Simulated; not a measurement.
**What each rung costs, and what it gives**

Saddle point of C₂H₇NSi, singlet (C₂H₇NSi (CC(=N)[SiH3]) → C₂H₇NSi (C=C(N)[SiH3]); bonds formed: H1–N5; bonds broken: H1–C2), PBE0-D4/def2-TZVP structure:

H1  (-0.160, 1.711, -1.083)
C2  (1.064, 0.870, -0.718)
C3  (-0.117, 0.240, -0.199)
Si4  (-0.244, -1.402, 0.718)
N5  (-1.101, 1.061, -0.481)
H6  (1.401, 1.673, -0.060)
H7  (1.888, 0.283, -1.118)
H8  (0.318, -1.227, 2.082)
H9  (-1.652, -1.870, 0.819)
H10  (0.565, -2.393, -0.033)
H11  (-1.962, 1.053, 0.073)
(Å)

Barriers are electronic and count from the start structure reached by relaxing down the imaginary mode.

Computed with an electronic-structure code (basis: as named in each row); correlated methods freeze the cores. B3LYP uses VWN-RPA correlation. Extrapolation: Hartree–Fock as exp(−7.88 √X), correlation as X^−2.97.

Times are rough, for one single point on 4 threads of a shared host (Arm Neoverse V1).

The estimate by CCSD(T) at an estimated basis limit (MP2 extrapolated from triple and quadruple zeta, plus CCSD(T) − MP2 in triple zeta) is 65.33 kcal/mol.

```json
{"method": "HF", "basis": "STO-3G", "time (s)": "under 1", "barrier (kcal/mol)": "105.75", "method less estimate": "40.42"}
{"method": "PBE-D4", "basis": "STO-3G", "time (s)": "under 1", "barrier (kcal/mol)": "68.11", "method less estimate": "2.78"}
{"method": "SPW92", "basis": "def2-SVP", "time (s)": "under 1", "barrier (kcal/mol)": "49.91", "method less estimate": "-15.43"}
{"method": "PBE0-D4", "basis": "def2-SVP", "time (s)": "1", "barrier (kcal/mol)": "61.05", "method less estimate": "-4.28"}
{"method": "B3LYP-D4", "basis": "6-31G", "time (s)": "1", "barrier (kcal/mol)": "64.79", "method less estimate": "-0.54"}
{"method": "PBE-D4", "basis": "def2-SVP", "time (s)": "1", "barrier (kcal/mol)": "55.37", "method less estimate": "-9.96"}
{"method": "SPW92", "basis": "def2-TZVPP", "time (s)": "2", "barrier (kcal/mol)": "51.43", "method less estimate": "-13.90"}
{"method": "PBE-D4", "basis": "def2-TZVPP", "time (s)": "2", "barrier (kcal/mol)": "56.77", "method less estimate": "-8.56"}
{"method": "BLYP-D4", "basis": "def2-TZVPP", "time (s)": "2", "barrier (kcal/mol)": "59.93", "method less estimate": "-5.40"}
{"method": "B3LYP-D4", "basis": "def2-TZVPP", "time (s)": "3", "barrier (kcal/mol)": "63.83", "method less estimate": "-1.50"}
{"method": "BHLYP-D4", "basis": "def2-TZVPP", "time (s)": "3", "barrier (kcal/mol)": "70.11", "method less estimate": "4.77"}
{"method": "PBE0-D4", "basis": "def2-TZVPP", "time (s)": "3", "barrier (kcal/mol)": "61.96", "method less estimate": "-3.37"}
{"method": "CAM-B3LYP-D4", "basis": "def2-TZVPP", "time (s)": "4", "barrier (kcal/mol)": "65.51", "method less estimate": "0.17"}
{"method": "r2SCAN-D4", "basis": "def2-TZVPP", "time (s)": "4", "barrier (kcal/mol)": "60.89", "method less estimate": "-4.44"}
{"method": "wB97M-V", "basis": "def2-SVP", "time (s)": "4", "barrier (kcal/mol)": "63.07", "method less estimate": "-2.26"}
{"method": "r2SCAN0-D4", "basis": "def2-TZVPP", "time (s)": "4", "barrier (kcal/mol)": "64.36", "method less estimate": "-0.98"}
{"method": "CCSD(T)", "basis": "def2-SVP", "time (s)": "6", "barrier (kcal/mol)": "67.60", "method less estimate": "2.27"}
{"method": "B2PLYP", "basis": "def2-TZVPP", "time (s)": "6", "barrier (kcal/mol)": "64.51", "method less estimate": "-0.82"}
{"method": "PBE-QIDH", "basis": "def2-TZVPP", "time (s)": "6", "barrier (kcal/mol)": "64.95", "method less estimate": "-0.38"}
{"method": "RPA on PBE", "basis": "def2-TZVPP", "time (s)": "6", "barrier (kcal/mol)": "65.45", "method less estimate": "0.12"}
{"method": "wB97X-V", "basis": "def2-TZVPP", "time (s)": "8", "barrier (kcal/mol)": "66.51", "method less estimate": "1.18"}
{"method": "B97M-V", "basis": "def2-TZVPP", "time (s)": "8", "barrier (kcal/mol)": "64.52", "method less estimate": "-0.81"}
{"method": "wB97M-V", "basis": "def2-TZVPP", "time (s)": "9", "barrier (kcal/mol)": "64.66", "method less estimate": "-0.67"}
{"method": "MP2", "basis": "def2-QZVPP", "time (s)": "24", "barrier (kcal/mol)": "63.16", "method less estimate": "-2.17"}
{"method": "CCSD(T)", "basis": "def2-TZVPP", "time (s)": "83", "barrier (kcal/mol)": "65.97", "method less estimate": "0.64"}
```

All methods are single points on the PBE0-D4 structures.

No T1 diagnostic of these runs exceeds 0.017.
